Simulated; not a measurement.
Ho III, configuration [Xe] 4f10 5f1 (not the ground configuration).

Calculated with a radial shooting solver on a logarithmic mesh with Libxc functionals: Dirac Kohn-Sham, PW91, spin-unpolarised, spherical densities, finite nucleus; open shells fill j = l - 1/2 first; Fermi nuclear charge, rms radius 5.2022 fm.

Energy parts (eV):
total: -343609.28
kinetic: 378007.36
electron-nucleus: -846909.90
Hartree: 132702.62
exchange-correlation: -7409.37

Orbitals (lengths in bohr, moments of r in powers of bohr):
1s1/2: occ. 2; eigenvalue (eV) -55455.52; <r^2> 0.0005883; <r> 0.02074; <r^4> 9.257e-07
2s1/2: occ. 2; eigenvalue (eV) -9293.864; <r^2> 0.009111; <r> 0.08754; <r^4> 0.0001441
2p1/2: occ. 2; eigenvalue (eV) -8848.377; <r^2> 0.006581; <r> 0.07290; <r^4> 0.00008840
2p3/2: occ. 4; eigenvalue (eV) -7991.242; <r^2> 0.007803; <r> 0.08006; <r^4> 0.0001195
3s1/2: occ. 2; eigenvalue (eV) -2097.401; <r^2> 0.06030; <r> 0.2294; <r^4> 0.005499
3p1/2: occ. 2; eigenvalue (eV) -1902.195; <r^2> 0.05588; <r> 0.2191; <r^4> 0.004949
3p3/2: occ. 4; eigenvalue (eV) -1723.199; <r^2> 0.06278; <r> 0.2327; <r^4> 0.006195
3d3/2: occ. 4; eigenvalue (eV) -1387.959; <r^2> 0.04961; <r> 0.2054; <r^4> 0.004387
3d5/2: occ. 6; eigenvalue (eV) -1348.855; <r^2> 0.05153; <r> 0.2096; <r^4> 0.004701
4s1/2: occ. 2; eigenvalue (eV) -436.4326; <r^2> 0.3036; <r> 0.5184; <r^4> 0.1341
4p1/2: occ. 2; eigenvalue (eV) -358.8535; <r^2> 0.3175; <r> 0.5279; <r^4> 0.1509
4p3/2: occ. 4; eigenvalue (eV) -318.5831; <r^2> 0.3554; <r> 0.5588; <r^4> 0.1892
4d3/2: occ. 4; eigenvalue (eV) -190.7032; <r^2> 0.4021; <r> 0.5885; <r^4> 0.2636
4d5/2: occ. 6; eigenvalue (eV) -183.3761; <r^2> 0.4170; <r> 0.5994; <r^4> 0.2837
4f5/2: occ. 6; eigenvalue (eV) -30.2375; <r^2> 0.7921; <r> 0.7806; <r^4> 1.681
4f7/2: occ. 4; eigenvalue (eV) -29.1906; <r^2> 0.8196; <r> 0.7930; <r^4> 1.816
5s1/2: occ. 2; eigenvalue (eV) -74.6910; <r^2> 1.762; <r> 1.252; <r^4> 4.579
5p1/2: occ. 2; eigenvalue (eV) -53.0922; <r^2> 2.196; <r> 1.393; <r^4> 7.367
5p3/2: occ. 4; eigenvalue (eV) -47.5855; <r^2> 2.499; <r> 1.486; <r^4> 9.544
5d3/2: occ. 0; eigenvalue (eV) -20.0771; <r^2> 5.208; <r> 2.117; <r^4> 46.57
5d5/2: occ. 0; eigenvalue (eV) -19.5879; <r^2> 5.430; <r> 2.162; <r^4> 50.58
5f5/2: occ. 1; eigenvalue (eV) -6.2633; <r^2> 36.65; <r> 5.716; <r^4> 2014
5f7/2: occ. 0; eigenvalue (eV) -6.2542; <r^2> 36.81; <r> 5.729; <r^4> 2029
6s1/2: occ. 0; eigenvalue (eV) -18.7381; <r^2> 10.96; <r> 3.128; <r^4> 175.0

The highest occupied level is 5f5/2 at -6.263 eV. The configuration is held as typed, so some empty levels lie below it. Summed over all electrons, <r^2> = 70.42 bohr^2, which gives a Langevin (diamagnetic) susceptibility term of -55.8 x 10^-6 cm^3/mol.

Run time: the run behind this took 0.2 s of wall time on one thread (processor not recorded).
